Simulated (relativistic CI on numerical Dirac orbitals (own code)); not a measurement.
**Line list: Electric-dipole lines, Cn103+**

These numbers are calculated, not measured: Dirac-Coulomb-Breit CI, separate exchange-only KLI orbitals for each configuration, model QED (radiative potential, 1s self-energy scaled to tabulated hydrogen-like ionisation energies up to Z = 110 and extrapolated), unscaled Slater integrals (own radial code, finite nucleus).

Configuration list (outside the closed core 1s2): 2s²2p⁵, 2s2p⁶, 2s²2p⁴3s, 2s²2p⁴3p, 2s²2p⁴3d, 2p⁶3s, 2s2p⁵3s, 2p⁶3p, 2p⁶3d, 2s²2p⁴4s, 2s2p⁵3p, 2s²2p⁴4p, 2s²2p³3s², 2s²2p⁴4d, 2s²2p⁴4f, 2s2p⁵3d. Levels of other configurations are missing.

| λ vac (Å) | Lower | Upper | A (s⁻¹) | log gf | S velocity/length |
| --- | --- | --- | --- | --- | --- |
| 0.3727 | 2s²2p⁵ ²P°3/2 [1] | 2s²2p⁴3d ²D3/2 [89] | 1.18e+16 | -0.01 | 0.99 |
| 0.3728 | 2s²2p⁵ ²P°3/2 [1] | 2s²2p⁴3d ²F5/2 [88] | 7.81e+15 | -0.01 | 0.99 |
| 0.5424 | 2s²2p⁵ ²P°1/2 [2] | 2s²2p⁴3d ²P1/2 [101] | 1.58e+16 | 0.14 | 0.99 |
| 0.5425 | 2s²2p⁵ ²P°1/2 [2] | 2s²2p⁴3d ²D3/2 [100] | 1.57e+16 | 0.44 | 0.99 |
| 0.5425 | 2s²2p⁵ ²P°3/2 [1] | 2s²2p⁴3d ²D5/2 [25] | 4.89e+15 | 0.11 | 1.00 |
| 0.5426 | 2s2p⁶ ²S1/2 [3] | 2s2p⁵3d ²P°3/2 [119] | 1.12e+16 | 0.30 | 0.99 |
| 0.5443 | 2s²2p⁵ ²P°3/2 [1] | 2s²2p⁴3d ²P3/2 [24] | 1.12e+16 | 0.30 | 0.99 |
| 0.5444 | 2s²2p⁵ ²P°3/2 [1] | 2s²2p⁴3d ²D5/2 [23] | 1.03e+16 | 0.44 | 1.00 |
| 0.5455 | 2s2p⁶ ²S1/2 [3] | 2s2p⁵3d ²P°1/2 [116] | 1.60e+16 | 0.16 | 0.99 |
| 1.5270 | 2s²2p⁴3p ⁴D°7/2 [10] | 2s²2p⁴4d ⁴F9/2 [50] | 7.98e+14 | 0.45 | 0.99 |
| 1.5272 | 2s²2p⁴3p ²D°5/2 [11] | 2s²2p⁴4d ²F7/2 [51] | 6.17e+14 | 0.24 | 0.99 |
| 1.5652 | 2s²2p⁴3d ²F7/2 [15] | 2s²2p⁴4f ²G°9/2 [55] | 1.64e+15 | 0.78 | 1.00 |
| 1.5660 | 2s²2p⁴3d ²F5/2 [16] | 2s²2p⁴4f ²G°7/2 [56] | 1.25e+15 | 0.57 | 1.00 |
| 1.6650 | 2s²2p⁴3d ⁴F9/2 [20] | 2s²2p⁴4f ⁴G°11/2 [61] | 1.63e+15 | 0.91 | 1.00 |
| 1.6652 | 2s²2p⁴3d ²F7/2 [21] | 2s²2p⁴4f ²G°9/2 [62] | 1.42e+15 | 0.77 | 1.00 |
| 1.6695 | 2s²2p⁴3d ²D5/2 [25] | 2s²2p⁴4f ²F°7/2 [67] | 1.60e+15 | 0.73 | 1.00 |
| 1.6785 | 2s²2p⁴3d ²D5/2 [23] | 2s²2p⁴4f ²F°7/2 [64] | 1.22e+15 | 0.62 | 1.00 |
| 3.6220 | 2s²2p⁴3s ⁴P5/2 [4] | 2s²2p⁴3p ⁴D°7/2 [10] | 1.48e+14 | 0.37 | 1.02 |
| 3.6361 | 2s²2p⁴3p ²D°5/2 [7] | 2s²2p⁴3d ²F7/2 [15] | 1.08e+14 | 0.24 | 1.05 |
| 8.8848 | 2s²2p⁴4s ⁴P5/2 [26] | 2s²2p⁴4p ⁴D°7/2 [36] | 3.47e+13 | 0.52 | 1.03 |

Terms are leading LS components. Brackets give the number of a level in order of energy, since labels repeat. The list gives strong lines, with weight on those to low levels, among the lowest 176 of 205 levels, so that lines to higher ones, which can be the strongest, are missing. Levels whose partners in the same complex of configurations lie outside the list can be far off, and so can their lines. Rates are taken at the computed energies, electric ones in the length gauge. A velocity-to-length ratio far from 1 marks an uncertain rate.

At this charge energies of transitions that change n are usually good to better than 1 %, and those within a shell (Δn = 0) to a few per cent.

LS names give the leading component of a level, which can be under half, so a name can repeat, a term be missing and a line seem to break the LS rules.

Run time: the run behind this took 0.49 s on one thread (processor not recorded).
